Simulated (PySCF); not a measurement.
Job file and geometry (Å, from GFN2-xTB) of an NMR shielding run on `[NH3+][Ga-]([Cl])([Cl])[CH]1CC1`, C$_{3}$H$_{8}$Cl$_{2}$GaN, GIAO PBE0/pcSseg-1 NMR shielding, non-relativistic, gas phase (PySCF); density fitting, a coarse starting grid and PySCF grid level 2 are the driver's defaults:

```
$ OMP_NUM_THREADS=1 python probes_run.py task.json out

{"job": {"kind": "nmr", "xc": "PBE0", "basis": "pcSseg-1"}, "charge": 0, "multiplicity": 1}
N      2.236498    -0.718174    -0.144439
Ga     0.804024     1.059868    -0.395335
Cl     1.216236     1.976472     1.463465
Cl     1.784004     1.902280    -2.068471
C     -0.944335     0.051553    -0.569662
C     -2.128075     0.489751     0.254811
C     -1.401018    -0.758459     0.617974
H      2.881972    -0.506562     0.614034
H      2.777800    -0.837597    -0.997635
H      1.762494    -1.593042     0.066578
H     -1.190213    -0.364877    -1.543437
H     -3.113541     0.405919    -0.181834
H     -2.011007     1.347005     0.907546
H     -1.885068    -1.708582     0.438371
H     -0.794185    -0.737566     1.516121
```

Question: Write the output of this run.

Answer: 
```
coarse grid: 60488 points
cycle   1  E = -3018.1090659072  dE =  9.448e-02  |g| = 1.079e+00  |ddm| = 3.577e+00
cycle   2  E = -3018.0291161896  dE =  7.995e-02  |g| = 1.319e+00  |ddm| = 1.479e+00
cycle   3  E = -3018.2390773598  dE = -2.100e-01  |g| = 8.758e-02  |ddm| = 9.266e-01
cycle   4  E = -3018.2403349187  dE = -1.258e-03  |g| = 2.983e-02  |ddm| = 1.208e-01
cycle   5  E = -3018.2405345134  dE = -1.996e-04  |g| = 5.887e-03  |ddm| = 3.680e-02
cycle   6  E = -3018.2405401126  dE = -5.599e-06  |g| = 2.777e-03  |ddm| = 5.697e-03
final grid: 124376 points
cycle   7  E = -3018.2405596116  dE =  1.210e-06  |g| = 3.727e-03  |ddm| = 4.742e-03
cycle   8  E = -3018.2405569726  dE =  2.639e-06  |g| = 5.166e-03  |ddm| = 5.982e-03
cycle   9  E = -3018.2405624823  dE = -5.510e-06  |g| = 1.559e-04  |ddm| = 3.467e-03
cycle  10  E = -3018.2405624877  dE = -5.370e-09  |g| = 2.360e-05  |ddm| = 1.830e-04
cycle  11  E = -3018.2405624878  dE = -1.141e-10  |g| = 4.561e-06  |ddm| = 2.246e-05
converged SCF energy = -3018.2405624878

GIAO shielding tensors (ppm)
atom      isotropic    diamagn.    paramagn.     s11        s22        s33       span
  0 N      222.878     316.919     -94.041    212.565    223.724    232.345     19.780
  1 Ga    1423.990    2638.459   -1214.469   1194.582   1476.670   1600.719    406.136
  2 Cl     994.012    1149.940    -155.927    895.876   1037.526   1048.634    152.758
  3 Cl     954.991    1148.963    -193.972    861.016    968.897   1035.059    174.043
  4 C      182.421     254.210     -71.789    146.169    172.432    228.663     82.494
  5 C      184.290     253.839     -69.549    156.255    176.509    220.105     63.850
  6 C      185.662     250.815     -65.152    157.434    176.900    222.653     65.219
  7 H       29.726      29.104       0.622     23.412     27.194     38.572     15.161
  8 H       29.783      29.032       0.751     23.110     27.058     39.180     16.070
  9 H       29.473      31.527      -2.054     22.351     27.144     38.924     16.573
 10 H       31.709      32.610      -0.901     24.032     28.463     42.631     18.599
 11 H       31.006      30.456       0.550     24.619     25.999     42.400     17.781
 12 H       31.012      31.326      -0.314     23.357     30.518     39.162     15.805
 13 H       31.223      30.787       0.436     25.038     26.106     42.525     17.487
 14 H       31.471      32.262      -0.790     24.454     30.885     39.075     14.621
```

Relativistic effects, spin–orbit coupling among them, are left out; they matter for Ga and for the light atoms bonded to it.

Size and cost of the density-fitted run: 197 basis functions, 68 s wall time on 1 thread of an Arm Neoverse N1, shared host; peak memory 0.83 GiB.
